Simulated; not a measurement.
Exchange energies: the exact (Fock) value of the Kohn-Sham orbitals and density-functional approximations, as 100 (|E| - |E exact|)/|E exact|, negative where the magnitude is too small. Species: Co16+ [Ne] 3s1; Si2+ [Ne] 3s2; Rf3+ [Rn] 5f14 7s1; La3+ [Xe]. Method: non-relativistic Kohn-Sham, r2SCAN, spin-polarised, spherical densities, point nucleus; meta-GGA in the generalised Kohn-Sham scheme; computed with a radial shooting solver on a logarithmic mesh with Libxc functionals. Every spin shell is full or empty, so the densities are truly spherical. Functionals are evaluated on that one density, not self-consistently.

functional	Co16+	Si2+	Rf3+	La3+
exact (hartree)	-43.0361	-19.7609	-527.374	-193.744
LDA	-8.05	-8.36	-3.36	-4.64
PBE	-0.77	-0.49	-0.32	-0.44
PW86	+0.19	+0.65	-0.46	-0.26
WC	-1.77	-1.65	-0.54	-0.83
AM05	-6.99	-7.23	-3.21	-4.35
B86b	-0.15	+0.16	-0.01	-0.03
APBE	+0.33	+0.70	+0.20	+0.26
TPSS	+0.02	+0.30	-0.48	-0.35
revTPSS	-0.70	-0.34	-0.87	-0.95
SCAN	+0.21	+0.27	0.00	+0.13
r2SCAN	-0.08	+0.03	-0.23	-0.14
MS2	-0.12	+0.21	-0.67	-0.63
TASK	-2.72	-3.04	-1.63	-2.19
MVS	-0.36	-0.23	+0.04	+0.06

Run times: 4 timed runs behind this took 0.15 to 0.48 s of wall time each, on one thread (processor not recorded).
